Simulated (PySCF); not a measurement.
A structure optimised at PBE-D3(BJ)/def2-SVP, used in a PySCF frequency run:

```xyz
10

O     -2.4335    -0.0405     0.0000
C     -1.3045     0.3957     0.0000
C     -0.0482    -0.4864     0.0000
O      0.8571    -0.1097     1.0392
C      1.7611     0.2738     0.0000
O      0.8571    -0.1097    -1.0392
H     -1.0659     1.5031     0.0000
H     -0.3340    -1.5674     0.0000
H      2.7079    -0.3212     0.0000
H      1.9967     1.3662     0.0000
```
Charge 0, spin multiplicity 1.

Problem. Write its SMILES, formula and point group.

Solution. O=CC1OCO1, C3H4O3, Cs

Problem. What are its rotational constants (standard atomic weights)?

Solution. 10.681, 2.5109, 2.2655 GHz
